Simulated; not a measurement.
Basis sets compared for TiCp2(CN)2 (C12H10N2Ti). Charge 0, multiplicity 1. Geometry PBE-D4/def2-SVP. The program on 2 threads of AMD EPYC 7R13 on a shared host and a share (18 GiB) of an NVIDIA H100 80GB HBM3; times are rough, and most runs start from earlier orbitals.

```xyz
25

Ti    0.083    0.257   -0.146
C     0.888   -1.198    1.526
C     1.464    0.074    1.783
C     2.313    0.405    0.682
C     2.271   -0.671   -0.248
C     1.369   -1.654    0.258
H     0.196   -1.736    2.185
H     1.268    0.714    2.651
H     2.870    1.341    0.561
H     2.818   -0.724   -1.195
H     1.116   -2.603   -0.230
C    -1.682   -1.303   -0.146
C    -1.679   -0.697   -1.431
C    -1.978    0.690   -1.265
C    -2.182    0.936    0.121
C    -1.974   -0.289    0.821
H    -1.496   -2.363    0.066
H    -1.451   -1.191   -2.383
H    -2.006    1.439   -2.065
H    -2.431    1.902    0.572
H    -2.057   -0.430    1.905
C     0.160    2.261    0.466
N     0.232    3.389    0.806
C     0.765    0.614   -2.096
N     1.124    0.836   -3.199
```

The 6-31G sets use Cartesian d functions. Single mean-field runs in def2-TZVP are fitted with def2-universal-jkfit.

Binding counts from free atoms (Ti triplet, C triplet, H doublet, N quartet) in the same basis, without a counterpoise term.

| level | functions | energy (Eh) | HOMO (eV) | LUMO (eV) | binding per atom (eV) | wall time |
| --- | --- | --- | --- | --- | --- | --- |
| HF/STO-3G | 98 | -1402.0483 | -7.87 | 4.64 | 4.35 | 3.2 s |
| HF/6-31G | 175 | -1417.2330 | -9.67 | 0.78 | 3.29 | 4.5 s |
| PBE-D4/def2-SVP | 277 | -1420.8866 | -6.51 | -4.19 | 5.40 | 4.5 s |
| PBE0-D4/def2-SVP | 277 | -1420.9276 | -7.60 | -3.27 | 5.23 | 5.5 s |

(1) Estimate the rows for PBE-D4/def2-TZVP (with forces), PBE0-D4/def2-TZVP.

Results:

(1) 
```
                         level  functions  energy (Eh)  HOMO (eV)  LUMO (eV)  binding per atom (eV)  wall time
PBE-D4/def2-TZVP (with forces)        539   -1421.6141      -6.59      -4.30                      –        7 s
             PBE0-D4/def2-TZVP        539   -1421.6499      -7.62      -3.33                   5.16        8 s
```
